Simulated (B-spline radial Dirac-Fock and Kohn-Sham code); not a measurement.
**Hs⁸⁶⁺: scattering cross sections and density moments**

System: the Hs⁸⁶⁺ ion, 1s2 2s2 2p6 3s2 3p6 3d4 (predicted ground configuration).

The run's input, task.json:

```json
{"items": [{
  "Z": 108,
  "q": 86,
  "cfg": [[1, 0, 2], [2, 0, 2], [2, 1, 6], [3, 0, 2], [3, 1, 6], [3, 2, 4]],
  "A": 269,
  "rrms": 5.9666,
  "do": ["scatter"],
  "s": [0.0, 0.05, 0.1, 0.15, 0.2, 0.25, 0.3, 0.35, 0.4, 0.45, 0.5, 0.6, 0.7, 0.8, 0.9, 1.0, 1.1, 1.2, 1.4, 1.6, 1.8, 2.0, 2.5, 3.0, 3.5, 4.0, 5.0, 6.0],
  "pz": [0, 0.1, 0.2, 0.3, 0.4, 0.5, 0.6, 0.8, 1.0, 1.2, 1.4, 1.6, 1.8, 2.0, 2.5, 3.0, 4.0, 5.0, 7.0, 10.0, 15.0, 20.0, 30.0, 40.0, 60.0, 100.0],
  "hv_scatter": [2000, 8047.8, 17479.3, 20000, 50000, 100000, 200000, 1000000]
}]}
```

Run with: `python xray_run.py task.json out`

The computed values come from a radial finite-basis atomic code: configuration-average Dirac-Fock orbitals.

```
Sum of ⟨r⟩                          : 1.691 bohr
Sum of ⟨r²⟩                         : 0.1909 bohr²
Sum of ⟨1/r⟩                        : 789.97 per bohr
Langevin diamagnetic susceptibility : -0.151 × 10⁻⁶ cm³/mol
Lamb shielding (α²/3)Σ⟨1/r⟩         : 14020 ppm
```

Coherent scattering is the Thomson cross section weighted by f₀², without anomalous dispersion; incoherent scattering is Klein-Nishina weighted by S. The Lamb formula is the non-relativistic shielding expression. Electron correlation is left out. A dash stands where the photon energy is too low for the impulse approximation behind that column.

| hν (keV) | coherent (b) | incoherent (b) | incoherent per electron (b) |
| --- | --- | --- | --- |
| 2 | 321.4 | – | – |
| 8.0478 | 313.5 | – | – |
| 17.4793 | 285.2 | – | – |
| 20 | 275.3 | – | – |
| 50 | 154.2 | – | – |
| 100 | 67.60 | 5.434 | 0.247 |
| 200 | 24.84 | 6.308 | 0.287 |
| 1000 | 1.548 | 4.382 | 0.199 |

Incoherent scattering overtakes coherent scattering between 200 and 1000 keV.
